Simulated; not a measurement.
`C=N[SiH](C)F` + `N[SiH](Cl)Cl` → `C[SiH](F)N[SiH](Cl)Cl` + `C=N`  (ligand exchange at the Si–N bond)

Calculated with an electronic-structure code (gas phase, PBE0-D4/def2-TZVP geometries, no zero-point term in ΔE). CBS: MP2 limit from def2 TZ/QZ plus the TZ coupled-cluster correction, frozen cores. This one scheme is used for every species. DFT in def2-TZVPP. One conformer a species, not always the lowest.

`C=N[SiH](C)F`:

```xyz
11

C    -1.616   -0.980    1.155
N    -0.840   -0.009    0.967
Si   -0.160    0.528   -0.524
C     1.685    0.464   -0.415
F    -0.634   -0.390   -1.756
H    -1.975   -1.213    2.165
H    -1.980   -1.642    0.356
H    -0.683    1.890   -0.777
H     2.139    0.817   -1.343
H     2.026   -0.558   -0.232
H     2.038    1.093    0.404
```

`N[SiH](Cl)Cl`:

Z-matrix (Å, degrees):
```
Si
Cl 1 2.041
Cl 1 2.056 2 107.0
N 1 1.692 2 107.5 3 124.1
H 1 1.472 2 110.9 3 -115.5
H 4 1.007 1 120.6 2 -43.0
H 4 1.008 1 120.1 2 169.5
```

`C[SiH](F)N[SiH](Cl)Cl`:

Z-matrix (Å, degrees):
```
C
Si 1 1.848
H 1 1.093 2 111.4
H 1 1.092 2 110.1 3 119.3
H 1 1.092 2 111.0 3 -120.7
F 2 1.602 1 108.3 3 -60.7
N 2 1.724 1 110.2 3 59.8
H 2 1.481 1 114.2 3 -178.1
Si 7 1.701 2 129.2 1 -18.6
H 7 1.012 2 116.0 1 158.8
Cl 9 2.041 7 108.4 2 -158.9
Cl 9 2.050 7 112.5 2 82.1
H 9 1.472 7 111.7 2 -37.5
```

`C=N`:

Cartesian coordinates in Å:
```
C -0.190 -0.281 0.192
N -0.140 0.689 -0.611
H 0.670 -0.690 0.736
H -1.151 -0.765 0.375
H 0.812 1.048 -0.691
```

| level | ΔE (kJ/mol) |
| --- | --- |
| PBE | -14.8 |
| MP2/def2-TZVPP | -25.4 |

What does CCSD(T)/CBS give? (Estimate.)

The program gave: -25.7 kJ/mol. The listed levels differ from it by 10.9, 0.3 kJ/mol.

Largest T1 diagnostic among the species: 0.012.

In def2-TZVPP, CCSD(T) changes the Hartree–Fock value by −11.5 kJ/mol (the triples alone add −1.1 kJ/mol) and MP2 changes it by −9.5 kJ/mol. The D4 term adds −8.7 kJ/mol with B3LYP and −5.4 kJ/mol with PBE0; it sums over pairs of atoms, weighted by their polarisabilities, and B3LYP, whose exchange is more repulsive, gets the larger term.

CCSD(T)/CBS has its own doubt, a few kJ/mol and more with outer-core shells, so smaller differences from it don't rank the levels.

B3LYP here is the variant with VWN-RPA as its local correlation; programs differ in this.

Wall-clock times of runs on species here (5 to 13 atoms): PBE0-D4/def2-TZVPP single point (4 runs), 0.8 to 8 s each on 2 to 4 threads, plus one NVIDIA H100 GPU for one of the runs; CCSD(T)/def2-TZVPP single point (4 runs), 2.5 s to 2.2 min each on 2 to 4 threads, plus one NVIDIA H100 GPU for 2 of the runs; PBE0-D4/def2-TZVP relaxation (4 runs), 8.5 to 83 s each on 2 to 4 threads, plus one NVIDIA H100 GPU for one of the runs; PBE0-D4/def2-TZVP vibrational analysis (3 runs), 11 s to 2.3 min each on 2 to 4 threads. They ran on AMD EPYC 7R13 or Arm Neoverse V2 (where recorded). Some hosts and some GPUs were shared, so the times are rough. The program was a development build.
